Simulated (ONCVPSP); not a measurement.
Pseudopotential generation for cadmium: ONCV, PBE, scalar-relativistic.

ONCVPSP 4.0.1 was run on this input:

```
# ATOM AND REFERENCE CONFIGURATION
# atsym  z   nc   nv     iexc    psfile
  Cd 48.00    9    1        4      upf
#
#   n    l    f
    1    0    2.00
    2    0    2.00
    2    1    6.00
    3    0    2.00
    3    1    6.00
    3    2   10.00
    4    0    2.00
    4    1    6.00
    4    2   10.00
    5    0    1.00
#
# PSEUDOPOTENTIAL AND OPTIMIZATION
# lmax
    2
#
#   l,   rc,      ep,       ncon, nbas, qcut
    0    2.30    0.00    4    7    2.30
    1    2.10    0.04    4    9    4.60
    2    2.20    0.42    4    7    3.70
#
# LOCAL POTENTIAL
# lloc, lpopt,  rc(5),   dvloc0
    1    5    2.10    0.00
#
# VANDERBILT-KLEINMAN-BYLANDER PROJECTORs
# l, nproj, debl
    0    3    3.00
    1    0    3.90
    2    2    0.40
#
# MODEL CORE CHARGE
# icmod, fcfact, rcfact
    3    4.50    1.60
#
# LOG DERIVATIVE ANALYSIS
# epsh1, epsh2, depsh
   -2.00    5.00    0.02
#
# OUTPUT GRID
# rlmax, drl
    6.00    0.01
#
# TEST CONFIGURATIONS
# ncnf
    4
# nvcnf
#   n    l    f
    1
    5    0    2.00
#
    1
    5    0    1.50
#
    2
    5    0    1.00
    5    1    1.00
#
    2
    5    0    0.00
    5    1    1.00
#
```

Command:

```bash
oncvpsp.x < Cd.dat > Cd.out
```

Output (shortened: citation, most of the input echo, consistency checks and plot data are left out):

```
ONCVPSP  (Optimized Norm-Conservinng Vanderbilt PSeudopotential)
scalar-relativistic version 4.0.1

#   n    l    f        energy (Ha)
    1    0    2.00    -9.7512921E+02
    2    0    2.00    -1.4504235E+02
    2    1    6.00    -1.3017575E+02
    3    0    2.00    -2.7295409E+01
    3    1    6.00    -2.2418795E+01
    3    2   10.00    -1.4788142E+01
    4    0    2.00    -4.2171603E+00
    4    1    6.00    -2.7863452E+00
    4    2   10.00    -7.5373988E-01
    5    0    1.00    -4.7988107E-01

Reference configufation results
  iterations    24
  all-electron total energy (Ha)   -5.59431303D+03

Begin loop to  construct optimized pseudo wave functions
and semi-local pseudopoentials for all angular momenta

   Wellstate for l =  0  n =  7
     eigenvalue =   2.5201
     asymptotic potential =   3.0201
     half-point radius =  3.5966

   Wellstate for l =  0  n =  9
     eigenvalue =   5.5201
     asymptotic potential =   6.0201
     half-point radius =  4.1046

Calculating optimized projector #   1

 for l=   0

    Fraction of norm inside rc  0.393821
    Optimizing pswf for qcut=   2.29 a_B^-1,  ecut=   2.63 Ha
    Residual kinetic energy error=  1.46D-02 Ha

    Energy error per electron        Cutoff
         Ha          eV             Ha
         0.01000     0.27211        2.99
         0.00100     0.02721       16.63
         0.00010     0.00272       22.02
         0.00001     0.00027       26.68

Calculating optimized projector #   2

 for l=   0

    Fraction of norm inside rc  0.131116
    Optimizing pswf for qcut=   2.29 a_B^-1,  ecut=   2.63 Ha
    Residual kinetic energy error=  2.63D-01 Ha

    Energy error per electron        Cutoff
         Ha          eV             Ha
         0.01000     0.27211       10.94
         0.00100     0.02721       24.97
         0.00010     0.00272       29.60
         0.00001     0.00027       32.90

Calculating optimized projector #   3

 for l=   0

    Fraction of norm inside rc  0.099961
    Optimizing pswf for qcut=   2.29 a_B^-1,  ecut=   2.63 Ha
    Residual kinetic energy error=  9.97D-01 Ha

    Energy error per electron        Cutoff
         Ha          eV             Ha
         0.01000     0.27211       15.04
         0.00100     0.02721       40.40
         0.00010     0.00272       46.67
         0.00001     0.00027       59.50

WARNING wellstate: moderately localized bound state found for n= 5 l=  1
WARNING scattering state with energy  0.05000000
WARNING will be used for the first projector

   Wellstate for l =  1  n =  6
     eigenvalue =   0.0500
     asymptotic potential =   0.5500
     half-point radius =  9.3437

Calculating optimized projector #   1

 for l=   1

    Fraction of norm inside rc  0.076966
    Optimizing pswf for qcut=   4.60 a_B^-1,  ecut=  10.59 Ha
    Residual kinetic energy error=  4.15D-05 Ha

    Energy error per electron        Cutoff
         Ha          eV             Ha
         0.01000     0.27211        1.16
         0.00100     0.02721        4.21
         0.00010     0.00272        6.14
         0.00001     0.00027       50.97

   Wellstate for l =  2  n =  6
     eigenvalue =   0.4200
     asymptotic potential =   0.9200
     half-point radius =  7.1145

   Wellstate for l =  2  n =  6
     eigenvalue =   0.8200
     asymptotic potential =   1.3200
     half-point radius =  5.1092

Calculating optimized projector #   1

 for l=   2

    Fraction of norm inside rc  0.067578
    Optimizing pswf for qcut=   3.70 a_B^-1,  ecut=   6.86 Ha
    Residual kinetic energy error=  3.50D-02 Ha

    Energy error per electron        Cutoff
         Ha          eV             Ha
         0.01000     0.27211       17.46
         0.00100     0.02721       33.90
         0.00010     0.00272       45.26
         0.00001     0.00027       65.92

Calculating optimized projector #   2

 for l=   2

    Fraction of norm inside rc  0.119517
    Optimizing pswf for qcut=   3.70 a_B^-1,  ecut=   6.86 Ha
    Residual kinetic energy error=  1.80D-02 Ha

    Energy error per electron        Cutoff
         Ha          eV             Ha
         0.01000     0.27211       15.10
         0.00100     0.02721       45.83
         0.00010     0.00272       54.83
         0.00001     0.00027       83.13

Construct Vanderbilt / Kleinmman-Bylander projectors

B matrix Hermiticity error, ll=   0
   1   2   -1.6898E-04
   1   3   -1.7983E-04
   2   3   -1.7549E-04

  Orthonormal projector coefficients  8.0646E+00  3.5319E+00 -8.1182E-01

B matrix Hermiticity error, ll=   2
   1   2   -1.2875E-05

  Orthonormal projector coefficients -1.4130E+01  1.1901E+01

Model core correction analysis
  based on d2Exc/dn_idn_j

d2excae - all-electron derivatives

   -3.359180D-02

d2excps - pseudofunction derivatives with no core correction

   -7.724963D-02

rms 2nd derivative error    4.365783E-02

rmatch, rhocmatch    2.8530    0.0472

Teter function model core charge with specified parameters

d2excps - pseudofunction derivatives with core correction

   -4.389645D-02

rms 2nd derivative error    1.030465E-02

Pseudoatom total energy   -0.631095

Diagnostic tests using Vanderbilt-Kleinman-Bylander pseudopotentials
  1 or more projectors used as specified by nproj input data

   l    rcore       rmatch      e in        delta e   norm test  slope test

   0   2.3002504   2.3700909  -0.4798811  -0.0000010   1.0000322   1.0000517
   0   2.3002504   2.3700909   2.5201189   0.0000372   1.0002356   1.0002356
   0   2.3002504   2.3700909   5.5201189   0.0000564   1.0003647   1.0003647

   1   2.1028360   2.1666826   0.0500000   0.0000023   1.0000008   1.0000008

   2   2.2059174   2.2728938   0.4200000   0.0000083   1.0002076   1.0002076
run_diag: lschvkbbe ERROR   2   3   2  60  8.19999994E-01  7.65702669E-01
   2   2.2059174   2.2728938   0.8200000  -0.0542973   0.9306688   0.7954040

 Testing for bound ghosts
   n   l    E NL Schr. Eq   E Basis Diag.   E Cutoff

   1   0       -0.479882       -0.478342     49.28

       2                       -0.615632     52.16  WARNING - GHOST(-)

 Testing for highly-localized positive-energy ghosts
       l    <radius>/rc     E Basis Diag.   E Cutoff

       0        0.903165        9.393443     49.28  WARNING - GHOST(+)

       2        0.942306       25.323846     52.16  WARNING - GHOST(+)

       2        0.823275       52.029119     52.16  WARNING - GHOST(+)

Test configuration 0

   n   l     f        eae           eps        diff
   1   0  2.0000 -975.12921192
   2   0  2.0000 -145.04234602
   2   1  6.0000 -130.17575104
   3   0  2.0000  -27.29540877
   3   1  6.0000  -22.41879549
   3   2 10.0000  -14.78814194
   4   0  2.0000   -4.21716031
   4   1  6.0000   -2.78634523
   4   2 10.0000   -0.75373988
   5   0  1.0000   -0.47988107   -0.47988209   -1.02D-06

    Total energies and differences
      AE_ref= -5.59431303D+03  AE_tst= -5.59431303D+03  dif=  0.00D+00
      PS_ref= -6.31095107D-01  PS_tst= -6.31095107D-01  dif=  0.00D+00
      PSP excitation error=  0.00D+00

Test configuration 1

psatom: WARNING lschvkbb convergence error n,l,iter=   1   0  16
ea(ii),et,emin,emax -4.089981E-01 -4.498979E-01 -4.498979E-01 -4.498979E-01
run_config: WARNING for fully non-local PS atom, stg. 1
 WARNING no output for configuration 2

Test configuration 2

   n   l     f        eae           eps        diff
   1   0  2.0000 -974.95998075
   2   0  2.0000 -144.87506782
   2   1  6.0000 -130.00836775
   3   0  2.0000  -27.12765159
   3   1  6.0000  -22.25104312
   3   2 10.0000  -14.62053875
   4   0  2.0000   -4.04829057
   4   1  6.0000   -2.61719060
   4   2 10.0000   -0.58627949
   5   0  1.5000   -0.33928032   -0.33538876    3.89D-03

    Total energies and differences
      AE_ref= -5.59431303D+03  AE_tst= -5.59451743D+03  dif= -2.04D-01
      PS_ref= -6.31095107D-01  PS_tst= -8.34576055D-01  dif= -2.03D-01
      PSP excitation error= -9.20D-04

Test configuration 3

   n   l     f        eae           eps        diff
   1   0  2.0000 -974.87644407
   2   0  2.0000 -144.79113956
   2   1  6.0000 -129.92439515
   3   0  2.0000  -27.04412385
   3   1  6.0000  -22.16750384
   3   2 10.0000  -14.53695289
   4   0  2.0000   -3.96519060
   4   1  6.0000   -2.53405337
   4   2 10.0000   -0.50210052
   5   0  1.0000   -0.25460979   -0.24937528    5.23D-03
   5   1  1.0000   -0.07629257   -0.07227967    4.01D-03

    Total energies and differences
      AE_ref= -5.59431303D+03  AE_tst= -5.59448232D+03  dif= -1.69D-01
      PS_ref= -6.31095107D-01  PS_tst= -7.98579037D-01  dif= -1.67D-01
      PSP excitation error= -1.81D-03

Test configuration 4

psatom: WARNING lschvkbb convergence error n,l,iter=   1   0  19
ea(ii),et,emin,emax -5.701281E-01 -6.271409E-01 -6.271409E-01 -6.271409E-01
run_config: WARNING for fully non-local PS atom, stg. 1
 WARNING no output for configuration 5
```

Note: ghosts flagged at negative energy: d at -16.8 eV; GHOST(+) flagged for s at 255.6 eV. A true bound ghost makes a file unfit for plane-wave use.

The run took about 2.8 s on one core of a shared server CPU.
